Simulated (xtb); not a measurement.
xtb input (GFN1-xTB):

```bash
xtb mol.xyz --gfn 1 --sp --chrg 1 --uhf 1
```
mol.xyz:
```
3

Si     0.04723359    -0.02930386     0.99259502
I      1.12228249     1.76295077    -0.13286679
I     -1.13475929    -1.75521013    -0.12932812
```

Output:

```
           -------------------------------------------------
          |                Calculation Setup                |
           -------------------------------------------------

           -------------------------------------------------
          |                 G F N 1 - x T B                 |
           -------------------------------------------------

        Reference                      10.1021/acs.jctc.7b00118
      * Hamiltonian:
        H0-scaling (s, p, d)           1.850000    2.250000    2.000000
        zeta-weighting                 0.000000
      * Dispersion:
        s8                             2.400000
        a1                             0.630000
        a2                             5.000000
        s9                             0.000000
      * Repulsion:
        kExp                           1.500000
        rExp                           1.000000
      * Coulomb:
        alpha                          2.000000
        third order                    atomic
        anisotropic                    false
      * Halogen bond correction:
        rad-scale                      1.300000
        damping                        0.440000

          ...................................................
          :                      SETUP                      :
          :.................................................:
          :  # basis functions                  30          :
          :  # atomic orbitals                  27          :
          :  # shells                            9          :
          :  # electrons                        17          :
          :  # halogen bonds                     0          :
          :  max. iterations                   250          :
          :  Hamiltonian                  GFN1-xTB          :
          :  restarted?                      false          :
          :  GBSA solvation                  false          :
          :  PC potential                    false          :
          :  electronic temp.          300.0000000     K    :
          :  accuracy                    1.0000000          :
          :  -> integral cutoff          0.2500000E+02      :
          :  -> integral neglect         0.1000000E-07      :
          :  -> SCF convergence          0.1000000E-05 Eh   :
          :  -> wf. convergence          0.2000000E-04 e    :
          :  Broyden damping             0.4000000          :
          :  net charge                          1          :
          :  unpaired electrons                  1          :
          ...................................................

 iter      E             dE          RMSdq      gap      omega  full diag
   1     -9.3021020 -0.930210E+01  0.808E+00    3.32       0.0  T
   2     -9.3166864 -0.145844E-01  0.491E+00    2.60       1.0  T
   3     -9.3214417 -0.475527E-02  0.366E+00    2.94       1.0  T
   4     -9.3771293 -0.556876E-01  0.687E-01    2.57       1.0  T
   5     -9.3779265 -0.797252E-03  0.463E-01    2.67       1.0  T
   6     -9.3787742 -0.847616E-03  0.601E-02    2.62       1.0  T
   7     -9.3787907 -0.165642E-04  0.509E-03    2.63      11.3  T
   8     -9.3787908 -0.106895E-06  0.114E-03    2.63      50.9  T
   9     -9.3787908 -0.536200E-08  0.744E-05    2.63     775.8  T
  10     -9.3787908 -0.261284E-10  0.213E-06    2.63   27156.2  T

   *** convergence criteria satisfied after 10 iterations ***

         #    Occupation            Energy/Eh            Energy/eV
      -------------------------------------------------------------
         1        2.0000           -1.0996981             -29.9243
       ...           ...                  ...                  ...
         3        2.0000           -0.8075030             -21.9733
         4        2.0000           -0.6786962             -18.4683
         5        2.0000           -0.6653780             -18.1059
         6        2.0000           -0.6577560             -17.8985
         7        2.0000           -0.6576972             -17.8969
         8        2.0000           -0.6453004             -17.5595
         9        1.0000           -0.5696331             -15.5005 (HOMO)
        10                         -0.4730385             -12.8720 (LUMO)
        11                         -0.4191978             -11.4070
        12                         -0.3877594             -10.5515
        13                         -0.3265972              -8.8872
        14                         -0.3219263              -8.7601
       ...                                ...                  ...
        27                          0.8017685              21.8172
      -------------------------------------------------------------
                  HL-Gap            0.0965945 Eh            2.6285 eV
             Fermi-level           -0.5644013 Eh          -15.3581 eV

 SCC (total)                   0 d,  0 h,  0 min,  0.003 sec
 SCC setup                      ...        0 min,  0.000 sec (  1.668%)
 Dispersion                     ...        0 min,  0.000 sec (  0.606%)
 classical contributions        ...        0 min,  0.000 sec (  0.265%)
 integral evaluation            ...        0 min,  0.001 sec ( 27.707%)
 iterations                     ...        0 min,  0.001 sec ( 33.642%)
 molecular gradient             ...        0 min,  0.001 sec ( 33.616%)
 printout                       ...        0 min,  0.000 sec (  2.313%)

         :::::::::::::::::::::::::::::::::::::::::::::::::::::
         ::                     SUMMARY                     ::
         :::::::::::::::::::::::::::::::::::::::::::::::::::::
         :: total energy              -9.331688469048 Eh    ::
         :: gradient norm              0.040771955374 Eh/a0 ::
         :: HOMO-LUMO gap              2.628470591765 eV    ::
         ::.................................................::
         :: SCC energy                -9.378790835607 Eh    ::
         :: -> electrostatic           0.096934184577 Eh    ::
         :: repulsion energy           0.048652793703 Eh    ::
         :: dispersion energy         -0.001550427144 Eh    ::
         :: halogen bond corr.         0.000000000000 Eh    ::
         :: add. restraining           0.000000000000 Eh    ::
         :: total charge               1.000000000000 e     ::
         :::::::::::::::::::::::::::::::::::::::::::::::::::::

           -------------------------------------------------
          |                Property Printout                |
           -------------------------------------------------

    * Orbital Energies and Occupations

         #    Occupation            Energy/Eh            Energy/eV
      -------------------------------------------------------------
         1        2.0000           -1.0996981             -29.9243
         2        2.0000           -1.0996816             -29.9239
         3        2.0000           -0.8075030             -21.9733
         4        2.0000           -0.6786962             -18.4683
         5        2.0000           -0.6653780             -18.1059
         6        2.0000           -0.6577560             -17.8985
         7        2.0000           -0.6576972             -17.8969
         8        2.0000           -0.6453004             -17.5595
         9        1.0000           -0.5696331             -15.5005 (HOMO)
        10                         -0.4730385             -12.8720 (LUMO)
        11                         -0.4191978             -11.4070
        12                         -0.3877594             -10.5515
        13                         -0.3265972              -8.8872
        14                         -0.3219263              -8.7601
        15                         -0.3165381              -8.6134
        16                         -0.2900192              -7.8918
Note: The following floating-point exceptions are signalling: IEEE_DENORMAL
normal termination of xtb
        17                         -0.2774944              -7.5510
        18                         -0.2749701              -7.4823
        19                         -0.2733647              -7.4386
        20                         -0.2599912              -7.0747
       ...                                ...                  ...
        27                          0.8017685              21.8172
      -------------------------------------------------------------
                  HL-Gap            0.0965945 Eh            2.6285 eV
             Fermi-level           -0.5644013 Eh          -15.3581 eV

  Mulliken/CM5 charges         n(s)   n(p)   n(d)
     1Si    0.60987  0.45406   1.556  1.114  0.720
     2I     0.19507  0.27297   1.978  4.815  0.012
     3I     0.19507  0.27297   1.978  4.815  0.012

Wiberg/Mayer (AO) data.
largest (>0.10) Wiberg bond orders for each atom

 ---------------------------------------------------------------------------
     #   Z sym  total        # sym  WBO       # sym  WBO       # sym  WBO
 ---------------------------------------------------------------------------
     1  14 Si   3.301 --     2 I    1.651     3 I    1.651
     2  53 I    1.790 --     1 Si   1.651     3 I    0.140
     3  53 I    1.790 --     1 Si   1.651     2 I    0.140
 ---------------------------------------------------------------------------

Topologies differ in total number of bonds
Writing topology from bond orders to xtbtopo.mol

 dipole moment from electron density (au)
     X       Y       Z
   0.0749  -0.0465   1.5737  total (Debye):    4.006

           -------------------------------------------------
          | TOTAL ENERGY               -9.331688469048 Eh   |
          | GRADIENT NORM               0.040771955374 Eh/α |
          | HOMO-LUMO GAP               2.628470591765 eV   |
           -------------------------------------------------

------------------------------------------------------------------------
------------------------------------------------------------------------
 total:
 SCF:
```
